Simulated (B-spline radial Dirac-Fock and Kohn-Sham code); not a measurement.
## Magnetic form factor of the 5f shell of Md⁶⁺

System: Md⁶⁺, [Rn] 5f9.

The computed values come from a radial finite-basis atomic code: Dirac-Fock orbitals of the configuration average with a finite nucleus. ⟨j_K⟩ is the integral of the 5f radial density with the spherical Bessel function j_K(4πsr), s = sin θ/λ.

Hund's rules give S = 5/2, L = 5, J = 15/2 for 5f9, so g = 1.333, and the dipole approximation is F = ⟨j0⟩ + C₂⟨j2⟩ with C₂ = (2 − g)/g = 0.500.

```
s (Å⁻¹)     ⟨j0⟩     ⟨j2⟩    ⟨j4⟩    ⟨j6⟩  F (dipole)
      0   1.0000   0.0000  0.0000  0.0000      1.0000
   0.06   0.9731   0.0107  0.0000  0.0000      0.9784
   0.07   0.9635   0.0145  0.0001  0.0000      0.9707
   0.09   0.9404   0.0235  0.0002  0.0000      0.9522
   0.11   0.9124   0.0344  0.0005  0.0000      0.9295
   0.14   0.8620   0.0534  0.0013  0.0000      0.8887
   0.17   0.8035   0.0749  0.0027  0.0001      0.8409
   0.21   0.7162   0.1054  0.0058  0.0002      0.7689
   0.26   0.5994   0.1429  0.0119  0.0007      0.6709
   0.33   0.4370   0.1872  0.0252  0.0023      0.5305
   0.41   0.2735   0.2178  0.0455  0.0061      0.3824
   0.51   0.1219   0.2232  0.0732  0.0147      0.2335
   0.64   0.0131   0.1892  0.1023  0.0307      0.1077
    0.8  -0.0247   0.1216  0.1161  0.0519      0.0361
      1  -0.0077   0.0485  0.1022  0.0694      0.0165
   1.25   0.0227   0.0030  0.0637  0.0709      0.0242
   1.56   0.0318  -0.0040  0.0224  0.0520      0.0299
```

Radial moments of the shell: ⟨r²⟩ = 1.030, ⟨r⁴⟩ = 1.822, ⟨r⁶⟩ = 5.170 in powers of bohr.
